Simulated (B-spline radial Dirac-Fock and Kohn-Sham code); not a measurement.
Method: multi-electron Dirac-Fock with separately optimised hole states, Breit and Lamb-shift corrections added in first order. Computed with a radial atomic solver. Free neutral atoms.

Q: Order these X-ray lines by photon energy, lowest first.
A. Te Lγ1
B. Po Mα2
C. Ac Mζ1
D. Fr Mζ1
E. U Mγ
F. Cs Lγ5

A: D (2155.4 eV), C (2291.2 eV), B (2497.6 eV), E (3567.2 eV), A (4573.0 eV), F (5119.8 eV).
